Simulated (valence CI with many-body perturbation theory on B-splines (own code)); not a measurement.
# Hs37+ in three bases

Calculated by valence CI with perturbative core correlation (CI+MBPT): three valence electrons over a frozen Dirac-Fock core [Xe] 4f14, radial functions for each j: 7 s, 7 p, 8 d, 6 f, 4 g, 1 h, with the one-electron correlation potential Σ1 (screened to all orders), the two-electron term Σ2, the three-electron term Σ3, Breit, model QED; selected single and double excitations, second order for the rest, scaled by the run's own slope (own B-spline code, finite nucleus).

No measured spectrum was set against this ion. As an estimate, large intervals hold to a few tenths of a per cent, small ones and those within an open d or f shell to about a per cent. Only levels of the ground parity were solved; by the run's estimate the other parity begins above the list, which can be wrong where configurations are misplaced.

The reference run has the lowest level (5d3/2^3) J=3/2 and an ionisation energy of 1295.77 eV. Its largest variational space holds 4679 state functions.

Levels are named by their leading jj configuration (3d3/2^4 stands for four electrons in 3d with j = 3/2), which in mixed levels can hold well under half, so a name can repeat and another be missing. Letters in brackets count levels of one name in rising energy.

Changed runs:
A. basis 6 s, 6 p, 5 d, 5 f, 1 g
B. basis 5 s, 5 p, 4 d, 4 f

Excitation energies of the reference run in cm⁻¹, and shifts in cm⁻¹:

| Level | Reference | A | B |
| --- | --- | --- | --- |
| (5d3/2^2 5d5/2) J=5/2 [a] | 238832 | -189 | -606 |
| (5d3/2^2 5d5/2) J=3/2 | 251691 | -156 | -195 |
| (5d3/2^2 5d5/2) J=1/2 | 265365 | -96 | +161 |
| (5d3/2^2 5d5/2) J=9/2 | 265377 | -17 | +354 |
| (5d3/2^2 5d5/2) J=7/2 | 265575 | -46 | +191 |
| (5d3/2^2 5d5/2) J=5/2 [b] | 322733 | +96 | +981 |
| (5d3/2 5d5/2^2) J=7/2 [a] | 499587 | -198 | -504 |
| (5d3/2 5d5/2^2) J=9/2 | 513036 | -145 | -138 |
| (5d3/2 5d5/2^2) J=3/2 [a] | 522156 | -109 | -113 |
| (5d3/2 5d5/2^2) J=1/2 | 529452 | -74 | +325 |
| (5d3/2 5d5/2^2) J=5/2 [a] | 530481 | -131 | +66 |
| (5d3/2 5d5/2^2) J=11/2 | 536398 | -23 | +643 |
| Ionisation energy (eV) | 1295.77 | -0.05 | -0.14 |

Cost: 3 timed runs behind this needed 51 to 61 s of wall time each, on one thread of Arm Neoverse V1. The hosts were shared, so the times are rough.
